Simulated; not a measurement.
Calculated with an electronic-structure code (gas phase, PBE0-D4/def2-TZVP geometries, no zero-point term in ΔE). CCSD(T)/CBS is the MP2 limit (def2-TZVPP, def2-QZVPP) plus CCSD(T) − MP2 in def2-TZVPP, frozen cores. This one scheme is used for every species. DFT in def2-TZVPP. B3LYP here is the variant with VWN-RPA as its local correlation; programs differ in this. One conformer a species, not always the lowest.

`C[CH2][Al]([SiH3])[Cl]` + `OF` → `[OH][Al]([SiH3])[Cl]` + `CCF`  (formal exchange of groups at the Al–C bond)

```json
{"level": "PBE-D4", "ΔE (kJ/mol)": "-462.7", "difference from CCSD(T)/CBS": "39.6"}
{"level": "B3LYP-D4", "ΔE (kJ/mol)": "-490.1", "difference from CCSD(T)/CBS": "12.2"}
{"level": "ωB97X-V", "ΔE (kJ/mol)": "-491.7", "difference from CCSD(T)/CBS": "10.6"}
{"level": "PBE", "ΔE (kJ/mol)": "-467.3", "difference from CCSD(T)/CBS": "35.0"}
{"level": "r2SCAN", "ΔE (kJ/mol)": "-492.5", "difference from CCSD(T)/CBS": "9.8"}
{"level": "PBE0", "ΔE (kJ/mol)": "-488.3", "difference from CCSD(T)/CBS": "14.0"}
{"level": "B3LYP", "ΔE (kJ/mol)": "-497.1", "difference from CCSD(T)/CBS": "5.2"}
{"level": "HF/def2-TZVPP", "ΔE (kJ/mol)": "-547.4", "difference from CCSD(T)/CBS": "-45.1"}
{"level": "SCS-MP2/def2-TZVPP", "ΔE (kJ/mol)": "-510.5", "difference from CCSD(T)/CBS": "-8.2"}
{"level": "CCSD(T)/def2-TZVPP", "ΔE (kJ/mol)": "-495.9", "difference from CCSD(T)/CBS": "6.4"}
{"level": "HF/def2-QZVPP", "ΔE (kJ/mol)": "-550.2", "difference from CCSD(T)/CBS": "-47.9"}
{"level": "MP2/def2-QZVPP", "ΔE (kJ/mol)": "-521.9", "difference from CCSD(T)/CBS": "-19.6"}
{"level": "SCS-MP2/def2-QZVPP", "ΔE (kJ/mol)": "-515.5", "difference from CCSD(T)/CBS": "-13.2"}
{"level": "HF/CBS(def2)", "ΔE (kJ/mol)": "-550.6", "difference from CCSD(T)/CBS": "-48.3"}
{"level": "MP2/CBS(def2)", "ΔE (kJ/mol)": "-523.6", "difference from CCSD(T)/CBS": "-21.3"}
{"level": "CCSD/CBS(def2)", "ΔE (kJ/mol)": "-511.7", "difference from CCSD(T)/CBS": "-9.4"}
{"level": "CCSD(T)/CBS", "ΔE (kJ/mol)": "-502.3", "difference from CCSD(T)/CBS": "0"}
```

Largest T1 diagnostic among the species: 0.012.

From PBE to PBE0 (25 % exact exchange), in def2-TZVPP and without D4, ΔE moves by −21.0 kJ/mol. The D4 term adds +7.0 kJ/mol with B3LYP and +4.3 kJ/mol with PBE0; it sums over pairs of atoms, weighted by their polarisabilities, and B3LYP, whose exchange is more repulsive, gets the larger term. In def2-TZVPP, CCSD(T) changes the Hartree–Fock value by +51.5 kJ/mol (the triples alone add +9.4 kJ/mol) and MP2 changes it by +30.2 kJ/mol.

CCSD(T)/CBS has its own doubt, a few kJ/mol and more with outer-core shells, so smaller differences from it don't rank the levels.

Wall times of runs on species here (3 to 13 atoms): PBE-D4/def2-TZVPP single point (4 runs), 0.35 to 2.8 s each on 2 to 4 threads; B3LYP-D4/def2-TZVPP single point (4 runs), 0.41 to 6 s each on 2 to 4 threads; CCSD(T)/def2-QZVPP single point, 5 s on 2 threads; MP2/def2-QZVPP single point (3 runs), 10 to 26 s each on 2 to 4 threads; PBE0-D4/def2-TZVP relaxation (4 runs), 2.3 to 63 s each on 2 to 4 threads; CCSD(T)/def2-TZVPP single point (4 runs), 1 s to 3.4 min each on 2 to 4 threads. They ran on AMD EPYC 7R13 or Arm Neoverse V2 (where recorded). Some hosts were shared, and the program was a development build.
